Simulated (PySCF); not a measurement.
# Magnetisability: `Cc1pcc(Br)s1`, C$_{4}$H$_{4}$BrPS

Geometry:
| atom | x (Å) | y (Å) | z (Å) |
| --- | --- | --- | --- |
| C1 | -2.112 | -0.069 | 0.148 |
| C2 | -0.626 | -0.114 | 0.031 |
| P3 | 0.287 | -1.546 | -0.215 |
| C4 | 1.834 | -0.693 | -0.225 |
| C5 | 1.790 | 0.647 | -0.056 |
| Br6 | 3.304 | 1.785 | -0.030 |
| S7 | 0.241 | 1.379 | 0.151 |
| H8 | -2.519 | -1.072 | 0.046 |
| H9 | -2.415 | 0.336 | 1.114 |
| H10 | -2.545 | 0.565 | -0.627 |
| H11 | 2.767 | -1.216 | -0.361 |

The calculation used GIAO CAM-B3LYP/pcSseg-1 magnetisability, rotational g tensor and spin-rotation constants, non-relativistic, gas phase in PySCF 2.14.0. Geometry: GFN2-xTB.

The calculation is non-relativistic, which matters for the atoms heavier than Zn.

(1) What are the magnetisability and the molar susceptibility?

(2) Split it along the inertial axes a, b, c into diamagnetic and paramagnetic parts about the centre of mass, with the quadrupole moment.

(3) And the rotational g tensor?

Results:

(1) Isotropic -1594 × 10⁻³⁰ J/T², or -96.0 × 10⁻⁶ cm³/mol; principal values -2018, -1468, -1297 × 10⁻³⁰ J/T², anisotropy 653 × 10⁻³⁰ J/T² (root of half the summed squared differences of the principal values). The susceptibility is in cgs units.

(2) 
```
axis  χ (10⁻⁶ cm³/mol)  diamagnetic (10⁻⁶ cm³/mol)  paramagnetic (10⁻⁶ cm³/mol)  summed x² of all electrons (Å²)  quadrupole Θ (D Å)
   a             -88.4                      -485.0                        396.6                            397.3               +4.53
   b             -78.1                     -1754.4                       1676.3                             98.0               +1.04
   c            -121.5                     -2101.3                       1979.8                             16.3               -5.57
```
Anisotropies 2χaa − χbb − χcc = +22.9 and 2χbb − χaa − χcc = +53.7 × 10⁻⁶ cm³/mol. Θ is traceless in Buckingham's convention.

(3) 
| axis | rotational constant (GHz) | g | nuclear part | electronic part |
| --- | --- | --- | --- | --- |
| a | 3.1610 | -0.0486 | 0.5405 | -0.5890 |
| b | 0.6550 | -0.0126 | 0.5032 | -0.5158 |
| c | 0.5444 | +0.0016 | 0.5080 | -0.5063 |

Asymmetric top; isotopes 79Br, 12C, 1H, 31P, 32S; no vibrational averaging.

Timing: the PySCF run behind this (11 atoms in its input) took 69 s on one thread of Arm Neoverse N1, with a peak memory of 0.95 GiB. The host was shared with other jobs.
